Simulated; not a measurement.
Reactions of AlClFH$_{3}$Si (`[F][Al]([SiH3])[Cl]`).

Calculated with an electronic-structure code (gas phase, PBE0-D4/def2-TZVP geometries, no zero-point term in ΔE). CCSD(T)/CBS is the MP2 limit (def2-TZVPP, def2-QZVPP) plus CCSD(T) − MP2 in def2-TZVPP, frozen cores. This one scheme is used for every species, atoms too. DFT in def2-TZVPP. B3LYP here is the variant with VWN-RPA as its local correlation; programs differ in this. No spin–orbit coupling; open shells (•) take unrestricted orbitals. Spin–orbit coupling would lower the free atoms: a little for Al, Cl, F, Si. def2 core potentials past Kr. For Ge, Sb outer-core shells are correlated without core-valence functions, so the limit isn't a true one: a few kJ/mol of doubt a bond, and 10 to 20 or more in all where bonds break to atoms. Scalar relativity is left out up to krypton. Each species was taken in one conformer, which may not be the lowest.

```
                                                                                 reaction  MP2/CBS(def2) (kJ/mol)  HF/CBS(def2) (kJ/mol)  ωB97X-V (kJ/mol)  B3LYP-D4 (kJ/mol)
      `[F][Al]([SiH3])[Cl]` + `[F][SbH][SiH3]` → `[F][Al]([F])[Cl]` + `[SiH3][SbH][SiH3]`                    -208                   -179              -171               -173
`[F][Al]([SiH3])[Cl]` + `C[SiH2][GeH2][SH]` → `C[SiH2][Al]([F])[SiH3]` + `[SH][GeH2][Cl]`                     124                    110               110                112
                                 `[F][Al]([SiH3])[Cl]` + HCl → `[F][Al]([Cl])[Cl]` + SiH₄                    -154                   -163              -141               -141
     `[F][Al]([SiH3])[Cl]` + `C=C[CH2][GeH3]` → `C=[CH][Al]([F])[SiH3]` + `Cl[CH2][GeH3]`                     208                    208               199                199
                                `[F][Al]([SiH3])[Cl]` + NH₃ → `[NH2][Al]([F])[Cl]` + SiH₄                     -91                    -99               -81                -83
            `[F][Al]([SiH3])[Cl]` + `O[Si](O)(O)O` → `O[Si](O)(O)[O][Al]([F])[Cl]` + SiH₄                    -152                   -168              -140               -146
                                `[F][Al]([SiH3])[Cl]` + H₂S → `[F][Al]([SiH3])[SH]` + HCl                      50                     61                51                 50
                                     `[F][Al]([SiH3])[Cl]` + H₂ → `[SiH3][AlH][Cl]` + H–F                     177                    166               170                174
                              `[F][Al]([SiH3])[Cl]` + CH₃SH → `C[S][Al]([F])[SiH3]` + HCl                      56                     76                60                 57
                                      `[F][Al]([SiH3])[Cl]` → Al• + Cl• + F• + 3 H• + Si•                    2275                   1722              2239               2201
```

Question: Give the CCSD(T)/CBS values in the same order. (Estimate.)

Answer: the program gave: -189, 117, -143, 201, -83, -144, 49, 170, 56, 2237 kJ/mol.

Largest T1 diagnostic: 0.018, for Al•.

Wall-clock times of runs on species here (2 to 13 atoms): PBE0-D4/def2-TZVPP single point (24 runs), 0.05 to 15 s each on 2 to 4 threads; B3LYP-D4/def2-TZVPP single point (24 runs), 0.1 to 21 s each on 2 to 4 threads; CCSD(T)/def2-QZVPP single point (10 runs), 0.15 to 37 s each on 2 to 4 threads, plus one NVIDIA H100 GPU for one of the runs; MP2/def2-QZVPP single point (14 runs), 7.5 to 37 s each on 2 to 4 threads, plus one NVIDIA H100 GPU for one of the runs; CCSD(T)/def2-TZVPP single point (24 runs), 0.1 s to 5.3 min each on 2 to 4 threads, plus one NVIDIA H100 GPU for 2 of the runs; PBE0-D4/def2-TZVP vibrational analysis (20 runs), 0.15 s to 4.1 min each on 2 to 4 threads, plus one NVIDIA H100 GPU for one of the runs. They ran on various AMD EPYC, Arm Neoverse and Intel Xeon processors (where recorded). Some hosts and some GPUs were shared with other jobs. The program was a development build.
